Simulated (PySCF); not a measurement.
Species: C4H11OSi (doublet state).
SMILES with atom numbers: `[CH2:1][O:2][Si:3]([CH3:4])([CH3:5])[CH3:6]` (hydrogens: H7, H8 on C1; H9, H10, H11 on C4; H12, H13, H14 on C5; H15, H16, H17 on C6)

Cartesian coordinates in Å at the GFN2-xTB level; atoms count from 1:
```xyz
17
C4H11OSi angstrom
C      2.3739    0.5391   -0.8259
O      1.2345   -0.1562   -0.9080
Si    -0.1707   -0.1362   -0.0493
C     -1.1841   -1.4798   -0.9235
C      0.1531   -0.5529    1.7867
C     -1.0042    1.5797   -0.1496
H      2.5044    1.2947   -0.0762
H      3.1322    0.3039   -1.5453
H     -1.3395   -1.2432   -1.9710
H     -0.6911   -2.4453   -0.8750
H     -2.1594   -1.5842   -0.4606
H      0.6323   -1.5226    1.8910
H     -0.7675   -0.5792    2.3609
H      0.8055    0.1829    2.2500
H     -0.3730    2.3521    0.2824
H     -1.2039    1.8628   -1.1796
H     -1.9495    1.5965    0.3831
```

The hyperfine couplings belong to this conformer and change with its torsions.

Level of theory: PySCF, UKS B3LYP, pcH-1 on C H O Si, non-relativistic, mean-field spin-orbit, GIAO. Geometry: GFN2-xTB, one conformer, isolated molecule. GFN2-xTB frequencies show an imaginary mode (100i cm⁻¹), so this geometry is no minimum at that level. Couplings are sensitive to structure, and on GFN2-xTB geometries they can be far from those on DFT ones. No stability test was run, so a lower SCF solution isn't excluded.

Task: Match the computed a_iso(13C) values +84.2, +1.3 MHz (means over equivalent nuclei) with the sites C1; C4/C5/C6.

Result: 
```
    site  a_iso (MHz)  ρ(0) (bohr⁻³)                 position  distance from C1 (Å)  spin population  largest |T| (MHz)
      C1        +84.2        +0.0749  largest spin population                  0.00            +0.97              158.0
C4/C5/C6         +1.3        +0.0012          3 bonds from C1                  3.76             0.00                1.0
```

ρ(0) is the spin density at the nucleus and T the dipolar tensor; a_iso includes a spin–orbit part; entries for several nuclei are means. Largest spin populations (Mulliken): C1 (+0.97) and O2 (+0.10). No atom but C1 exceeds +0.15. The angles at C1 add up to 360.0°, so it is planar; its axial dipolar tensor and the negative couplings of its protons fit spin in a p orbital normal to that plane.

Class means assume fast exchange of nuclei equivalent by connectivity; if that motion is slow, each nucleus keeps its own coupling. H7 and H8 aren't averaged: C1 is flat or nearly so (angle sum 360°), and its turn about the short C1–O2 bond (1.34 Å) is taken as slow.

The PySCF run behind this (17 atoms in its input) took 59 s of wall time on one thread of Arm Neoverse V2, with a peak memory of 1 GiB. The host was shared with other jobs, which can slow a run.
